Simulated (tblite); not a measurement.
Computed with GFN2-xTB (tblite): harmonic, unscaled wavenumbers at the GFN2-xTB geometry, gas phase. Against measured fundamentals such values can be off by several per cent, at times by over 20. Modes of hydrogen on silicon can be 10 to 20 % off. One conformer each. Thermal functions are those of the rigid rotor and harmonic oscillator, without mixing of conformers.

Task: Order these by their heat capacity Cp at 298.15 K, highest first (cal/(mol K)).
A. `CCN1N=C(F)C=C1C#N`
B. `O(C[C@@](C)(F)S(=O)(=O)Cl)C`
C. `CCN(N(C)CC)C`
D. `C1C[Si@H](F)CC[P@@]1(=O)C`
E. `COC[SiH](OC)OC`

Result: D (44.5), B (44.0), E (41.9), C (41.0), A (35.2).

```json
{"SMILES": "C[P@]1(=O)CC[Si@@H](F)CC1", "atoms": "21", "mass (u)": "166.04", "symmetry number": "1", "modes under 300 cm⁻¹": "9", "ZPE (kcal/mol)": "102.1", "S translation (cal/(mol K))": "41.3", "S rotation": "29.9", "S vibration": "31.7", "S": "102.9", "Cp": "44.5"}
{"SMILES": "COC[C@@](C)(F)S(=O)(=O)Cl", "atoms": "18", "mass (u)": "189.99", "symmetry number": "1", "modes under 300 cm⁻¹": "11", "ZPE (kcal/mol)": "78.7", "S translation (cal/(mol K))": "41.7", "S rotation": "30.4", "S vibration": "38.7", "S": "110.8", "Cp": "44.0"}
{"SMILES": "COC[SiH](OC)OC", "atoms": "20", "mass (u)": "136.06", "symmetry number": "1", "modes under 300 cm⁻¹": "12", "ZPE (kcal/mol)": "100.1", "S translation (cal/(mol K))": "40.7", "S rotation": "29.5", "S vibration": "40.0", "S": "110.2", "Cp": "41.9"}
{"SMILES": "CCN(C)N(C)CC", "atoms": "24", "mass (u)": "116.13", "symmetry number": "2", "modes under 300 cm⁻¹": "9", "ZPE (kcal/mol)": "136.1", "S translation (cal/(mol K))": "40.2", "S rotation": "27.1", "S vibration": "30.6", "S": "97.9", "Cp": "41.0"}
{"SMILES": "CCn1nc(F)cc1C#N", "atoms": "16", "mass (u)": "139.05", "symmetry number": "1", "modes under 300 cm⁻¹": "6", "ZPE (kcal/mol)": "72.5", "S translation (cal/(mol K))": "40.7", "S rotation": "29.6", "S vibration": "25.2", "S": "95.6", "Cp": "35.2"}
```

Entropies and Cp are for 298.15 K and 1 bar.

Of two of the runs behind this (GFN2-xTB harmonic vibrations; inputs of 20 to 24 atoms), the shorter needed 0.54 s of wall time and the longer 0.82 s, on one thread of AMD EPYC 9R45 or Arm Neoverse V1. The hosts were shared with other jobs.
